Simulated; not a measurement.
A set of 12 reactions (ligand exchange), with CCSD(T)/CBS values in kJ/mol:

| reaction | ΔE |
| --- | --- |
| `[AlH2][CH]1C[SiH2]1` + `N=CO` → `N=C[O][AlH2]` + `C1C[SiH2]1` | -92.4 |
| `O=C[CH2][ZnH]` + H–F → `[F][ZnH]` + `CC=O` | -85.7 |
| `[F][Ge]([F])([SiH3])[Cl]` + NH₃ → `[NH2][Ge]([F])([F])[Cl]` + SiH₄ | 2.6 |
| `CC(=N)O[SiH2]O` + `CO[SiH2]S` → `CO[SiH2]S[SiH2]O` + `CC(=N)O` | 25.0 |
| `C[SiH2][SiH2]O` + H₂Te → `C[SiH2][TeH]` + `O[SiH3]` | -75.0 |
| `[CH3][SnH]([CH3])[AlH2]` + `C=C=N` → `C=C=[N][AlH2]` + `[CH3][SnH2][CH3]` | -82.9 |
| `F[SiH](Cl)C[SiH3]` + `[AlH2][SeH]` → `[AlH2][Se][SiH3]` + `C[SiH](F)Cl` | -64.0 |
| `CS[CH](O)[InH2]` + `[SiH3]N[SiH3]` → `[SiH3][N]([SiH3])[InH2]` + `CSCO` | -74.8 |
| `[SiH3][O][SbH2]` + `N[AsH2]` → `[SiH3]N[AsH2]` + `[OH][SbH2]` | 43.1 |
| `[OH][GaH][Si](F)(F)F` + `[NH2][InH2]` → `[OH][GaH][NH][InH2]` + `F[SiH](F)F` | -61.8 |
| `COB(F)O[SiH3]` + `[OH][In]([Cl])[O][SiH3]` → `[SiH3][O][In]([Cl])[O][SiH3]` + `COB(O)F` | -11.5 |
| `O[SiH2]F` + `O[Si](O)(O)O` → `O[SiH2]O[Si](O)(O)O` + H–F | 18.8 |

Computed with an electronic-structure code on PBE0-D4/def2-TZVP structures; ΔE is electronic, products minus reactants. CBS: MP2 limit from def2 TZ/QZ plus the TZ coupled-cluster correction, frozen cores. This one scheme is used for every species. DFT in def2-TZVPP. B3LYP here is the variant with VWN-RPA as its local correlation; programs differ in this. Elements past krypton have def2 core potentials. For As, Ga, Ge, In, Sb, Se, Sn, Te outer-core shells are correlated without core-valence functions, which leaves a few kJ/mol of doubt a bond. Scalar relativity is left out up to krypton. Each species was taken in one conformer, which may not be the lowest. Close contacts that the SMILES don't draw, and that count in the energies: In···S 2.82 Å in `CS[CH](O)[InH2]`.

(1) Give the mean, mean absolute and largest difference (level minus CCSD(T)/CBS, kJ/mol) for: PBE-D4, r2SCAN-D4, PBE0-D4, B3LYP-D4, ωB97M-V, PBE, r2SCAN, MP2/def2-TZVPP, SCS-MP2/def2-TZVPP, CCSD/def2-TZVPP, CCSD(T)/def2-TZVPP, HF/def2-QZVPP, HF/CBS(def2), CCSD/CBS(def2). (Estimate.)

The largest T1 diagnostic in the set is 0.018, for `[F][ZnH]` (customary mark 0.02).

CCSD(T)/CBS is a level of theory with its own doubt, and the functionals carry their triple-zeta basis error, so these figures describe this set and don't rank the functionals.

## Answers

(1) Computed: 
```json
{"level": "PBE-D4", "mean": "7.4", "mean absolute": "11.0", "largest": "31.1"}
{"level": "r2SCAN-D4", "mean": "2.5", "mean absolute": "4.9", "largest": "13.9"}
{"level": "PBE0-D4", "mean": "4.7", "mean absolute": "7.3", "largest": "22.7"}
{"level": "B3LYP-D4", "mean": "2.1", "mean absolute": "5.2", "largest": "18.2"}
{"level": "ωB97M-V", "mean": "1.7", "mean absolute": "3.5", "largest": "14.7"}
{"level": "PBE", "mean": "8.1", "mean absolute": "10.6", "largest": "31.1"}
{"level": "r2SCAN", "mean": "2.7", "mean absolute": "5.1", "largest": "13.9"}
{"level": "MP2/def2-TZVPP", "mean": "-3.2", "mean absolute": "4.9", "largest": "-12.5"}
{"level": "SCS-MP2/def2-TZVPP", "mean": "-3.3", "mean absolute": "5.7", "largest": "-13.0"}
{"level": "CCSD/def2-TZVPP", "mean": "-0.4", "mean absolute": "4.3", "largest": "-9.3"}
{"level": "CCSD(T)/def2-TZVPP", "mean": "0.1", "mean absolute": "3.2", "largest": "-7.8"}
{"level": "HF/def2-QZVPP", "mean": "-5.7", "mean absolute": "14.4", "largest": "-28.8"}
{"level": "HF/CBS(def2)", "mean": "-5.8", "mean absolute": "14.6", "largest": "-29.5"}
{"level": "CCSD/CBS(def2)", "mean": "-0.5", "mean absolute": "1.9", "largest": "-4.7"}
```

Wall-clock times of runs on species here (2 to 14 atoms): PBE-D4/def2-TZVPP single point (47 runs), 0.2 to 17 s each on 2 to 4 threads, plus one NVIDIA H100 GPU for 4 of the runs; B3LYP-D4/def2-TZVPP single point (47 runs), 0.25 to 25 s each on 2 to 4 threads, plus one NVIDIA H100 GPU for 4 of the runs; B97M-V/def2-TZVPP single point (40 runs), 0.45 to 31 s each on 2 to 4 threads; CCSD(T)/def2-QZVPP single point (9 runs), 0.75 s to 9.2 min each on 2 to 4 threads, plus one NVIDIA H100 GPU for 3 of the runs; PBE0-D4/def2-TZVP relaxation (47 runs), 0.76 s to 3.7 min each on 2 to 4 threads, plus one NVIDIA H100 GPU for 6 of the runs; PBE0-D4/def2-TZVP vibrational analysis (39 runs), 1.2 s to 5.5 min each on 2 to 4 threads, plus one NVIDIA H100 GPU for one of the runs. They ran on various AMD EPYC, Arm Neoverse and Intel Xeon processors (where recorded). Some hosts and some GPUs were shared, so the times are rough. The program was a development build.
